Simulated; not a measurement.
`[GeH3][SiH]1BO1` + `OC(F)(F)F` → `FC(F)(F)[O][GeH3]` + `B1O[SiH2]1` at 298.15 K and 1 bar (cleavage of the Ge–Si bond).

Gas-phase electronic energies from the program, PBE0-D4/def2-TZVP geometries. CCSD(T)/CBS adds triple-zeta CCSD(T) − MP2 to the extrapolated MP2 energy (def2 sets, frozen cores). For Ge outer-core shells are correlated without core-valence functions, which leaves a few kJ/mol of doubt a bond. Scalar relativity is left out up to krypton. Each species was taken in one conformer, which may not be the lowest.

```csv
species,CCSD(T)/CBS energy (Eh),H − E (kJ/mol),S (J/(mol·K))
`[GeH3][SiH]1BO1`,-2468.17523,147.3,342.3
`OC(F)(F)F`,-413.21409,90.7,289.8
`FC(F)(F)[O][GeH3]`,-2490.53861,132.7,361.2
`B1O[SiH2]1`,-390.85529,98.3,264.3
```

H − E and S are ideal-gas, rigid-rotor, harmonic terms from PBE0-D4/def2-TZVP, for one conformer and one mirror image of each species. 1 Eh = 2625.50 kJ/mol, R = 8.31446 J/(mol·K).

**Question.** By hand: ΔE, ΔH, ΔS and ΔG.

**Answer.** ΔE = (-2490.53861) + (-390.85529) − (-2468.17523) − (-413.21409) = -0.00458 Eh = -12.0 kJ/mol. Δ(H − E) = 132.7 + 98.3 − 147.3 − 90.7 = -7.0, so ΔH = -19.0 kJ/mol. ΔS = 361.2 + 264.3 − 342.3 − 289.8 = -6.6 J/(mol·K). ΔG = -19.0 − 298.15 × (-6.6)/1000 = -17.0 kJ/mol.

**Question.** By hand: the equilibrium constant, and the temperature at which ΔG would vanish if ΔH and ΔS stayed fixed.

**Answer.** log₁₀ K = −ΔG/(RT ln 10) = 3.0. ΔG = 0 at ΔH/ΔS = 2879 K, far beyond where these terms or the molecules hold.

The number of gas molecules stays the same, so ΔS is small and ΔH decides. A doubt of 5 kJ/mol in ΔE shifts log₁₀ K by 0.9 here. Other conformers and mirror images would add mixing entropy, several J/(mol·K) or more a flexible species. Modes under 60 cm⁻¹, often nearly free rotors, make the harmonic entropy too high. These are equilibria of isolated gas molecules and say nothing of rates. Largest T1 diagnostic: 0.017 (customary marks: 0.02 for closed shells, 0.045 for open ones).

Wall-clock times of runs on species here (6 to 9 atoms): PBE0-D4/def2-TZVP relaxation (4 runs), 12 to 54 s each; PBE0-D4/def2-TZVP vibrational analysis (4 runs), 34 s to 3.1 min each. They ran on 2 to 4 threads of AMD EPYC 9R45 or Arm Neoverse V1 (where recorded). Some hosts were shared, and the program was a development build.
